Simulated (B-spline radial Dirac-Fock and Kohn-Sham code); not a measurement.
## Levels of muonic ²⁴⁶Cm

Nucleus: ²⁴⁶Cm, Fermi distribution (skin thickness 2.3 fm), rms radius 5.8562 fm (measured, Angeli and Marinova 2013).

Input of the calculation (task.json; shells as n, l, electrons):

```json
{"items": [{
  "Z": 96,
  "q": 0,
  "cfg": [[1, 0, 2], [2, 0, 2], [2, 1, 6], [3, 0, 2], [3, 1, 6], [3, 2, 10], [4, 0, 2], [4, 1, 6], [4, 2, 10], [4, 3, 14], [5, 0, 2], [5, 1, 6], [5, 2, 10], [5, 3, 7], [6, 0, 2], [6, 1, 6], [6, 2, 1], [7, 0, 2]],
  "A": 246,
  "rrms": 5.8562,
  "do": "muonic",
  "nuclei": [[246, 246.067222, 5.8562, "measured", "fermi"]]
}]}
```

Launch: `python xray2_run.py task.json out`

Calculated with a radial atomic solver, using the Dirac equation of a negative muon with reduced mass in the field of a spherical finite nucleus, with the Uehling potential to all orders; nuclear polarisation, deformation, hyperfine structure, self-energy, higher-order vacuum polarisation, relativistic recoil and electron screening are left out. For strongly deformed nuclei the low levels mix with nuclear rotations, which this model lacks.

| level | binding (keV) | point nucleus, no QED (keV) | vacuum polarisation (keV) | ⟨r⟩ (fm) |
| --- | --- | --- | --- | --- |
| 1s1/2 | 12900 | 30250 | 78.906 | 7.8 |
| 2s1/2 | 4652 | 7853 | 25.315 | 21.9 |
| 2p1/2 | 6431 | 7853 | 43.527 | 13.6 |
| 2p3/2 | 6179 | 6691 | 40.382 | 14.3 |
| 3s1/2 | 2329 | 3353 | 10.318 | 44.1 |
| 3p1/2 | 2885 | 3353 | 15.000 | 33.2 |
| 3p3/2 | 2822 | 3006 | 14.360 | 34.0 |
| 3d3/2 | 3006 | 3006 | 16.109 | 26.3 |
| 3d5/2 | 2928 | 2920 | 14.882 | 27.4 |
| 4d3/2 | 1684 | 1686 | 7.054 | 53.3 |
| 4d5/2 | 1652 | 1650 | 6.608 | 54.6 |
| 4f5/2 | 1655 | 1650 | 5.921 | 46.4 |
| 4f7/2 | 1638 | 1632 | 5.698 | 47.2 |

Task: By how much does the finite nuclear size lower the 1s binding energy?

Result: By 17430 keV, 57.61 % of the point-nucleus value (point value plus vacuum polarisation less the binding energy). The 1s orbit has ⟨r⟩ = 7.8 fm.
